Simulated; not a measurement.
Results of a calculation; reference values are marked as such.
Bi II, configuration [Xe] 4f14 5d10 6s1.5 6p2 7p0.5 (fractional occupations, a model configuration).

Level of theory: non-relativistic Kohn-Sham, PBE, spin-polarised, spherical densities, point nucleus; open shells are filled with parallel spins first (spin-orbit coupling, left out, can overturn this in heavy ions); relativity is left out, which matters for an element this heavy (a radial shooting solver on a logarithmic mesh with Libxc functionals).

Energy parts (eV):
total: -546913.95
kinetic: 546789.70
electron-nucleus: -1300195.85
Hartree: 216548.47
exchange-correlation: -10056.27

Orbitals (lengths in bohr, moments of r in powers of bohr; <r^-3> diverges for s and p1/2; r(90%) holds 90 % of the orbital's charge):
orbital  occ.  eigenvalue (eV)   <1/r>  <r^-3>  r(90%)
1s up       1        -81033.65   82.45       -  0.0324
1s down     1        -81033.61   82.45       -  0.0324
2s up       1        -13703.83   19.45       -   0.117
2s down     1        -13703.81   19.45       -   0.117
2p up       3        -13203.68   19.49   20370   0.104
2p down     3        -13203.65   19.49   20370   0.104
3s up       1        -3294.429   7.577       -   0.280
3s down     1        -3294.406   7.577       -   0.280
3p up       3        -3055.777   7.535    4494   0.272
3p down     3        -3055.749   7.535    4493   0.272
3d up       5        -2610.322   7.473   806.5   0.246
3d down     5        -2610.297   7.473   806.5   0.246
4s up       1        -748.6573   3.349       -   0.599
4s down     1        -748.6123   3.349       -   0.599
4p up       3        -643.3195   3.264    1090   0.609
4p down     3        -643.2713   3.265    1090   0.609
4d up       5        -448.6324   3.093   175.2   0.631
4d down     5        -448.5812   3.093   175.2   0.631
4f up       7        -184.1377   2.791   40.72   0.680
4f down     7        -184.0815   2.791   40.73   0.680
5s up       1        -136.3205   1.443       -    1.32
5s down     1        -136.1855   1.443       -    1.31
5p up       3        -100.4060   1.338   208.6    1.42
5p down     3        -100.2494   1.339   208.8    1.42
5d up       5         -41.7523   1.079   23.24    1.81
5d down     5         -41.3859   1.086   23.56    1.79
6s up       1         -21.5848  0.5382       -    3.36
6s down   0.5         -19.7242  0.5433       -    3.37
6p up       2         -14.1407  0.4542   21.77    4.00
6p down     0         -12.2257  0.4518   21.73    4.07
7s up       0          -5.6471  0.2160       -    8.26
6d up       0          -5.1887  0.2768   1.269    6.91
7p up     0.5          -4.1115  0.1765   3.252    9.98

The highest occupied level is 7p up at -4.111 eV. The configuration is held as typed, so some empty levels lie below it. The electron density at the nucleus is 4.111e+05 e/bohr^3. Spin moment in Bohr magnetons: 3. Virial ratio -V/T = 2.00023. Summed over all electrons, <r^2> = 86.53 bohr^2, which gives a Langevin (diamagnetic) susceptibility term of -68.5 x 10^-6 cm^3/mol. The spin density at the nucleus is 15.71 e/bohr^3 (1s -0.05, 2s 0.03, 3s 0.03, 4s -0.01, 5s -0.02, 6s 15.72).

Cost: the calculation behind this took 0.32 s of wall time on one thread (processor not recorded).
